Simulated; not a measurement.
Reaction (ligand exchange at a Ti–N bond): `C[N](C)[Ti]([F])([N](C)C)[N](C)C` + NH₃ → `C[N](C)[Ti]([NH2])([F])[N](C)C` + dimethylamine

Calculated with an electronic-structure code (gas phase, PBE0-D4/def2-TZVP geometries, no zero-point term in ΔE). CCSD(T)/CBS is the MP2 limit (def2-TZVPP, def2-QZVPP) plus CCSD(T) − MP2 in def2-TZVPP, frozen cores. This one scheme is used for every species. Functionals use def2-TZVPP. For Ti outer-core shells are correlated without core-valence functions, which leaves a few kJ/mol of doubt a bond. Scalar relativity is left out up to krypton. One conformer a species, not always the lowest.

```csv
level,ΔE (kJ/mol)
LC-ωPBE,3.2
CCSD/def2-SVP,23.6
```

Question: What does CCSD(T)/CBS give? (Best estimate.)

Answer: the program gave: +21.7 kJ/mol. The listed levels differ from it by -18.5, 1.9 kJ/mol.

Largest T1 diagnostic among the species: 0.022, so the coupled-cluster value is less sure than usual.

From r2SCAN to r2SCAN0 (25 % exact exchange), in def2-TZVPP and without D4, ΔE moves by −4.1 kJ/mol. The D4 term adds +14.3 kJ/mol with B3LYP and +9.2 kJ/mol with PBE0; it sums over pairs of atoms, weighted by their polarisabilities, and B3LYP, whose exchange is more repulsive, gets the larger term.

B3LYP here is the variant with VWN-RPA as its local correlation; programs differ in this.

CCSD(T)/CBS has its own doubt, a few kJ/mol and more with outer-core shells, so smaller differences from it don't rank the levels.

Wall-clock times of runs on species here (4 to 29 atoms): LC-wPBE/def2-TZVPP single point (3 runs), 0.75 to 4.9 s each on 2 to 11 threads, plus one NVIDIA H100 GPU for 2 of the runs; PBE0-D4/def2-TZVP vibrational analysis (2 runs), 7.5 to 67 s each on 2 threads. The processor was AMD EPYC 7R13 (where recorded). Some hosts and some GPUs were shared, so the times are rough. The program was a development build.
